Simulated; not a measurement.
Reactions of AlFH₄OSSi (`[F][Al]([SH])[O][SiH3]`).

Calculated with an electronic-structure code (gas phase, PBE0-D4/def2-TZVP geometries, no zero-point term in ΔE). CBS: MP2 limit from def2 TZ/QZ plus the TZ coupled-cluster correction, frozen cores. This one scheme is used for every species, atoms too. Functionals use def2-TZVPP. Open shells (•) are unrestricted, without spin–orbit coupling. Spin–orbit coupling would lower the free atoms: a little for Al, F, O, S, Si. Elements past krypton have def2 core potentials. For Y outer-core shells are correlated without core-valence functions, so the limit isn't a true one: a few kJ/mol of doubt a bond, and 10 to 20 or more in all where bonds break to atoms. Each species was taken in one conformer, which may not be the lowest. Close contacts that the SMILES don't draw, and that count in the energies: O···B 1.68 Å in `BCO`.

```csv
reaction,r2SCAN-D4 (kJ/mol)
`[F][Al]([SH])[O][SiH3]` + `CO[SiH](C)S` → `C[O][Al]([F])[SH]` + `C[SiH](S)O[SiH3]`,9
`[F][Al]([SH])[O][SiH3]` + H₂ → `[F][AlH][O][SiH3]` + H₂S,96
`[F][Al]([SH])[O][SiH3]` + `CN(C)C` → `CN(C)[SiH3]` + `C[O][Al]([F])[SH]`,106
`[F][Al]([SH])[O][SiH3]` + `BCO` → `BC[O][Al]([F])[SH]` + silanol,30
`[F][Al]([SH])[O][SiH3]` + `C[N](C)[Y]([OH])[OH]` → `C[N](C)[Y]([OH])[O][SiH3]` + `[OH][Al]([F])[SH]`,-6
`[F][Al]([SH])[O][SiH3]` → `[F][Al][O][SiH3]`• + `[SH]`•,394
`[F][Al]([SH])[O][SiH3]` → Al• + F• + 4 H• + O• + S• + Si•,3224
`[F][Al]([SH])[O][SiH3]` + HCl → `[F][Al]([SH])[Cl]` + silanol,-3
`[F][Al]([SH])[O][SiH3]` → `[SiH3][O][Al][SH]`• + F•,646
`[F][Al]([SH])[O][SiH3]` + `FBN[SiH3]` → `FBN([SiH3])[SiH3]` + `[OH][Al]([F])[SH]`,64
```

Problem. Give the CCSD(T)/CBS values in the same order. (Estimate.)

Solution. Computed: 10, 90, 111, 29, -5, 412, 3238, 0, 671, 63 kJ/mol.

Largest T1 diagnostic: 0.018, for Al•.

Wall times of runs on species here (2 to 17 atoms): PBE0-D4/def2-TZVPP single point (22 runs), 0.05 to 8 s each on 2 to 4 threads, plus one NVIDIA H100 GPU for 3 of the runs; PBE0-D4/def2-TZVP vibrational analysis (17 runs), 0.15 s to 2.4 min each on 2 to 4 threads, plus one NVIDIA H100 GPU for one of the runs. They ran on various AMD EPYC, Arm Neoverse and Intel Xeon processors (where recorded). Some hosts and some GPUs were shared, so the times are rough. The program was a development build.
